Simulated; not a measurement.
Neutral helium, 2 electrons, occupied as 2s2 (not the ground configuration). Calculated with a radial shooting solver on a logarithmic mesh with Libxc functionals: non-relativistic Kohn-Sham, PBE, spin-polarised, spherical densities, point nucleus.

Normalised radial functions P(r) = r R(r), r in bohr:

| r | 1s | 2s |
|---|---|---|
| 0.04514 | 0.2505 | 0.0717 |
| 0.05469 | 0.2977 | 0.0851 |
| 0.06627 | 0.3522 | 0.1006 |
| 0.08094 | 0.4173 | 0.1191 |
| 0.09807 | 0.4880 | 0.1390 |
| 0.1188 | 0.5663 | 0.1609 |
| 0.1451 | 0.6549 | 0.1854 |
| 0.1759 | 0.7442 | 0.2095 |
| 0.2131 | 0.8341 | 0.2327 |
| 0.2582 | 0.9192 | 0.2530 |
| 0.3154 | 0.9952 | 0.2677 |
| 0.3821 | 1.0471 | 0.2718 |
| 0.463 | 1.0689 | 0.2615 |
| 0.5655 | 1.0504 | 0.2300 |
| 0.6852 | 0.9867 | 0.1753 |
| 0.8302 | 0.8769 | 0.0936 |
| 1.006 | 0.7308 | -0.0143 |
| 1.229 | 0.5607 | -0.1490 |
| 1.489 | 0.3982 | -0.2895 |
| 1.804 | 0.2565 | -0.4237 |
| 2.203 | 0.1410 | -0.5289 |
| 2.67 | 0.0677 | -0.5767 |
| 3.235 | 0.0270 | -0.5588 |
| 3.919 | 0.0085 | -0.4790 |
| 4.787 | 0.0019 | -0.3551 |
| 5.801 | 0.0003 | -0.2321 |
| 7.028 | 0.0000 | -0.1309 |
| 8.585 | 0.0000 | -0.0596 |
| 10.4 | 0.0000 | -0.0225 |

1s (empty): eigenvalue -43.996 eV, 0 radial nodes, <r> = 0.716 bohr, 90 % of the charge inside 1.28 bohr. 2s: eigenvalue -4.371 eV, 1 radial node at r = 0.983 bohr, <r> = 3.36 bohr, 90 % of the charge inside 5.19 bohr.

Time and hardware: the calculation behind this took 0.11 s of wall time on one thread (processor not recorded).
